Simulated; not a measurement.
Os3+, 73 electrons, occupied as [Xe] 4f14 5d5. Calculated with a radial shooting solver on a logarithmic mesh with Libxc functionals: Dirac Kohn-Sham, relativistic LDA (MacDonald-Vosko exchange, VWN5 correlation), spin-unpolarised, spherical densities, finite nucleus; open shells fill j = l - 1/2 first; Fermi nuclear charge, rms radius 5.4126 fm.

Unscreened Slater integrals over Kohn-Sham orbitals (hartree). Large and small components are both included. Empty in this configuration: 6s1/2.

\begin{tabular}{lr}
integral & value \\ \hline
F0(5d5/2,5d5/2) & 0.55287 \\
F2(5d5/2,5d5/2) & 0.28878 \\
F4(5d5/2,5d5/2) & 0.19135 \\
F0(5d5/2,5d3/2) & 0.56057 \\
F2(5d5/2,5d3/2) & 0.29253 \\
G2(5d5/2,5d3/2) & 0.29222 \\
G4(5d5/2,5d3/2) & 0.19367 \\
F0(5d5/2,5p3/2) & 0.62882 \\
F2(5d5/2,5p3/2) & 0.31151 \\
G1(5d5/2,5p3/2) & 0.37526 \\
G3(5d5/2,5p3/2) & 0.23194 \\
F0(5d5/2,4f7/2) & 0.71326 \\
F2(5d5/2,4f7/2) & 0.16517 \\
F4(5d5/2,4f7/2) & 0.077060 \\
G1(5d5/2,4f7/2) & 0.057771 \\
G3(5d5/2,4f7/2) & 0.052654 \\
G5(5d5/2,4f7/2) & 0.041641 \\
F0(5d5/2,6s1/2) & 0.42151 \\
G2(5d5/2,6s1/2) & 0.11331 \\
F0(5d3/2,5d3/2) & 0.56866 \\
F2(5d3/2,5d3/2) & 0.29687 \\
F0(5d3/2,5p3/2) & 0.64093 \\
F2(5d3/2,5p3/2) & 0.32162 \\
G1(5d3/2,5p3/2) & 0.39352 \\
G3(5d3/2,5p3/2) & 0.24319 \\
F0(5d3/2,4f7/2) & 0.73187 \\
F2(5d3/2,4f7/2) & 0.17471 \\
G3(5d3/2,4f7/2) & 0.056979 \\
G5(5d3/2,4f7/2) & 0.044916 \\
F0(5d3/2,6s1/2) & 0.42424 \\
G2(5d3/2,6s1/2) & 0.10640 \\
F0(5p3/2,5p3/2) & 0.75511 \\
F2(5p3/2,5p3/2) & 0.40689 \\
F0(5p3/2,4f7/2) & 0.92999 \\
F2(5p3/2,4f7/2) & 0.28807 \\
G2(5p3/2,4f7/2) & 0.11570 \\
G4(5p3/2,4f7/2) & 0.096042 \\
F0(5p3/2,6s1/2) & 0.44669 \\
G1(5p3/2,6s1/2) & 0.042467 \\
F0(4f7/2,4f7/2) & 1.6411 \\
F2(4f7/2,4f7/2) & 0.80270 \\
F4(4f7/2,4f7/2) & 0.50839 \\
F6(4f7/2,4f7/2) & 0.36714 \\
F0(4f7/2,6s1/2) & 0.47951 \\
G3(4f7/2,6s1/2) & 0.016514 \\
F0(6s1/2,6s1/2) & 0.36696 \\
\end{tabular}

Run time: the run behind this took 0.19 s of wall time on one thread (processor not recorded).
